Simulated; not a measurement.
Frontier orbitals of CH4ClGaSe, SMILES `[CH3][Ga]([Cl])[SeH]`.

The species carries charge 0 and has multiplicity 1. Correlated methods include outer-core shells of Ga, Se, which these sets cover unevenly. Scalar relativity is left out up to krypton. All single points use the PBE0-D4/def2-TZVP geometry. It is one conformer, not always the lowest. Basis def2-TZVPP.

```json
{"functional": "PBE", "HOMO (eV)": "-6.31", "LUMO (eV)": "-1.78", "gap (eV)": "4.53"}
{"functional": "PBE0", "HOMO (eV)": "-7.44", "LUMO (eV)": "-1.02", "gap (eV)": "6.42"}
{"functional": "r2SCANh", "HOMO (eV)": "-7.01", "LUMO (eV)": "-1.30", "gap (eV)": "5.71"}
{"functional": "ωB97M-V", "HOMO (eV)": "-9.57", "LUMO (eV)": "0.69", "gap (eV)": "10.26"}
```

A quarter of exact exchange (PBE0) shifts PBE's HOMO by −1.13 eV and its LUMO by +0.76 eV; full exchange at long range (ωB97M-V) shifts them by −3.27 and +2.47 eV. The gap opens from 4.52 to 10.26 eV, since occupied levels lose self-interaction and empty ones feel all the electrons. A positive LUMO is unbound and depends on the basis.

Wall times of runs on this molecule (8 atoms): PBE0-D4/def2-TZVPP single point, 2.6 s; B97M-V/def2-TZVPP single point, 5.5 s; wB97M-V/def2-TZVPP single point, 8 s; PBE0-D4/def2-TZVP relaxation, 58 s; PBE0-D4/def2-TZVP vibrational analysis, 1.7 min. They ran on 4 threads of Intel Xeon Platinum 8488C. The hosts were shared, and the program was a development build.
